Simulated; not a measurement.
# A basis-limit estimate, worked out

An elementary step of C₂H₁₀F₂Si, closed shell (C₂H₈Si (C[SiH2]C) + HF + HF → CH₅FSi ([CH3][SiH2][F]) + CH₄ + HF; bonds formed: Si1–F7, C2–H8, H6–F9; bonds broken: Si1–C2, H6–F7, H8–F9). “Start” is the structure reached by relaxing down from the saddle towards the reactants; PBE0-D4/def2-TZVP structures. The saddle:

```xyz
15
angstrom
Si -0.6845 0.3213 -0.5256
C 0.4209 -1.4450 -0.7425
H -1.8926 -0.5517 -0.6780
H -0.6542 1.0963 -1.7813
C -0.9689 1.1629 1.1043
H 1.6496 0.5944 0.3898
F 1.3222 1.1702 -0.4667
H 0.8439 -0.8323 0.2867
F 1.6611 -0.3044 1.1835
H 1.4708 -1.7502 -0.8252
H -0.2099 -2.2847 -0.4702
H 0.2064 -1.1454 -1.7780
H -1.9991 1.5329 1.0944
H -0.2852 1.9892 1.2856
H -0.8807 0.4466 1.9234
```

Program: an electronic-structure code. Basis: def2-TZVPP and def2-QZVPP. Cores are frozen in the correlated methods.

Energies in eV:

| quantity | saddle | start |
| --- | --- | --- |
| Hartree–Fock, triple zeta (X = 3) | -15494.65461 | -15497.42616 |
| Hartree–Fock, quadruple zeta (X = 4) | -15495.25081 | -15498.02955 |
| MP2 correlation, X = 3 | -29.36014 | -28.38613 |
| MP2 correlation, X = 4 | -31.66930 | -30.67756 |
| CCSD(T) correlation, X = 3 | -31.58226 | -30.69379 |

Task: Work out the barrier at the basis limit: extrapolate Hartree–Fock as E(X) = E∞ + A exp(−7.88 √X) and the MP2 correlation as E(X) = E∞ + B X^−2.97 (the exponents that Neese and Valeev fitted for def2-TZVPP and QZVPP), then add CCSD(T) − MP2 in triple zeta.

Result: Each step is linear, so take the differences first (saddle − start): Hartree–Fock 2.77155 (X = 3) and 2.77874 (X = 4); MP2 correlation -0.97401 and -0.99174; CCSD(T) correlation -0.88847.
Two points give E∞ = E(4) + w [E(4) − E(3)], with w = 1/(exp(7.88 (2 − √3)) − 1) = 0.1377 for Hartree–Fock and w = 1/((4/3)^2.97 − 1) = 0.7407 for the correlation.
Hartree–Fock: 2.77874 + 0.1377 × 0.00719 = 2.7797 eV.
MP2 correlation: -0.99174 + 0.7407 × (-0.01773) = -1.0049 eV.
CCSD(T) − MP2: -0.88847 − (-0.97401) = 0.0855 eV.
Sum: 2.7797 + (-1.0049) + 0.0855 = 1.8603 eV, or 42.90 kcal/mol. Plain CCSD(T) in triple zeta gives 1.8831 eV, so the larger basis shifts the result by -0.0228 eV.

No T1 diagnostic of these runs exceeds 0.012.

Labels in which every atom is bracketed show which atoms are joined, not bond orders.

For scale, one of the runs: CCSD(T)/def2-TZVPP, 306 basis functions, launched by `dft run in.yaml --threads 8 --pin off --events-out ev --progress --plain --max-ram 19148MiB`. The run took 4.4 min on 8 CPU threads of an Intel Xeon (shared host), with 11 GiB of host memory at its peak.
